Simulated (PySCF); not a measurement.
Highest harmonic wavenumber (cm⁻¹) of eight boron compounds: PBE-D3(BJ) beside B3LYP-D3(BJ), computed with PySCF for isolated molecules in the bases named; differences from unrounded values. The eight are the first of their class met in an unordered collection, after screening for sound electronic states; none was chosen by its value. Each level has its own optimised geometry.

```
molecule                                                       basis  B3LYP-D3(BJ)  PBE-D3(BJ)  difference
----------------------------------------------------------  --------  ------------  ----------  ----------
C₂H₄BN₃, SMILES NB1N=CC=N1                                  def2-SVP          3701        3627         -74
N-ethyl-methylboronamidic acid (C₃H₁₀BNO), SMILES CCNB(O)C  def2-SVP          3890        3784        -105
C2H6BF2N, SMILES NB(CF)CF                                   def2-SVP          3689        3613         -76
C3H4BFO, SMILES C=C=CB(O)F                                  def2-SVP          3877        3768        -109
C4H8BN, SMILES NB1CC=CC1                                    def2-SVP          3679        3606         -74
C₃H₇BO₂, SMILES CB1OC[C@H]1O                                def2-SVP          3796        3682        -114
B(F)(OMe)(SMe) (C2H6BFOS), SMILES COB(F)SC                  def2-SVP          3166        3109         -56
C₃H₇BO₃, SMILES O[C@@H]1CCOB1O                              def2-SVP          3829        3719        -111
```

PBE-D3(BJ) lies below B3LYP-D3(BJ) in 8 and above it in 0 of the eight; the mean signed difference is -90 and the largest -114 cm⁻¹.
